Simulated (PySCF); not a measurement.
**NMR problem set**

No solvent, relativity neglected, fast rotation and ring inversion assumed for equivalent nuclei, one conformer. GFN2-xTB geometry; GIAO PBE0/pcSseg-1 shieldings; PySCF.

Referencing at the same level of theory: TMS for 1H and 13C. Splittings of carbon signals by F and P are missing where no couplings were computed. Where no couplings were computed, multiplicities follow the n + 1 count of equivalent neighbours, and m marks all less simple cases (inequivalent or close neighbours, rings, F or P nearby). Shifts are as computed. Against solution values, carbons near 30 ppm lie about +3 ppm off and those near 130 ppm about +5 ppm. Of 1211 compounds with measured shifts, 218 miss one by over three times the rms of a fit or turn the order of signals round; such compounds aren't used in these exercises.

(1) C6H8F4. 1H NMR (400 MHz, computed): δ 5.99 (m, 1H), 5.21 (m, 2H), 3.13 (m, 2H), 1.95 (s, 3H). 13C{1H} NMR (computed): δ 146.8 (C), 135.3 (C), 129.9 (CH), 85.4 (CH2), 39.0 (CH2), 26.7 (CH3). What is it?

(2) C8H5F3O. 1H NMR (300 MHz, computed): δ 7.88 (m, 1H), 7.58 (m, 1H), 7.40 (m, 1H), 6.79 (m, 1H), 5.95 (s, 1H). 13C{1H} NMR (computed): δ 175.2 (C), 141.2 (C), 127.5 (C), 125.3 (CH), 124.8 (CH), 124.6 (CH), 111.5 (CH), 64.9 (CH). Identify the compound.

Results:

(1) SMILES FC(C/C=C(/C)CF)(F)F. The formula gives 1 degree of unsaturation (no ring in the answer). 6 carbon signals for 6 carbons: no two carbons are equivalent. Carbon types of the structure: 2 × C, 1 × CH, 2 × CH2, 1 × CH3, which accounts for all hydrogens. δC 146.8: fully substituted alkene carbon; the olefinic region. δC 135.3: CF3 carbon; 3 electronegative neighbours deshield it. δC 129.9: alkene CH; as expected for a trigonal carbon in a double bond. δC 85.4: allylic sp3 CH2 bonded to F; the inductive effect lowers its shielding.

The shifts were computed for this structure.

(2) SMILES Fc1ccc2c(c1)[C@@H]2OC(F)F. Rings plus π bonds: 5 (2 rings in the answer). 8 carbon signals for 8 carbons: no two carbons are equivalent. Carbon types of the structure: 3 × C, 5 × CH, which accounts for all hydrogens. δC 175.2: aromatic carbon bearing fluorine; σ withdrawal by the attached heteroatom moves it downfield of the ring CH carbons. δC 141.2, 127.5: substituted aromatic carbon. δC 124.6: sp3 CH bonded to 2 F and O; 3 electronegative neighbours deshield it. δC 64.9: three-membered-ring carbon; the inductive effect lowers its shielding.

This is the structure that produced the data.

Timing: of two timed runs behind this (PBE0/pcSseg-1 NMR shielding; inputs of 17 to 18 atoms), the shorter took 33 s of wall time and the longer 2 min, on one thread (processor not recorded).
